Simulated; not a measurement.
Species: K IV. Configuration: [Ne] 3s2 3p4 (the NIST ground configuration). All-electron calculation, non-relativistic Kohn-Sham, PBE, spin-unpolarised, spherical densities, point nucleus. Program: a radial shooting solver on a logarithmic mesh with Libxc functionals.

Normalised radial functions P(r) = r R(r), r in bohr:

r,3p
0.003761,0.0010
0.004743,0.0016
0.006029,0.0026
0.007604,0.0041
0.009666,0.0065
0.01219,0.0101
0.01537,0.0155
0.01954,0.0242
0.02465,0.0366
0.03133,0.0556
0.03951,0.0819
0.04983,0.1184
0.06335,0.1690
0.07989,0.2311
0.1016,0.3065
0.1281,0.3829
0.1615,0.4482
0.2053,0.4802
0.259,0.4476
0.3292,0.3202
0.4151,0.0957
0.5236,-0.2092
0.6656,-0.5499
0.8394,-0.8207
1.067,-0.9505
1.346,-0.8871
1.697,-0.6750
2.157,-0.4042
2.721,-0.1911
3.459,-0.0634
4.362,-0.0147

3p: eigenvalue -54.771 eV, 1 radial node at r = 0.449 bohr, <r> = 1.30 bohr, 90 % of the charge inside 1.97 bohr.

Cost: the run behind this took 0.04 s on one thread (processor not recorded).
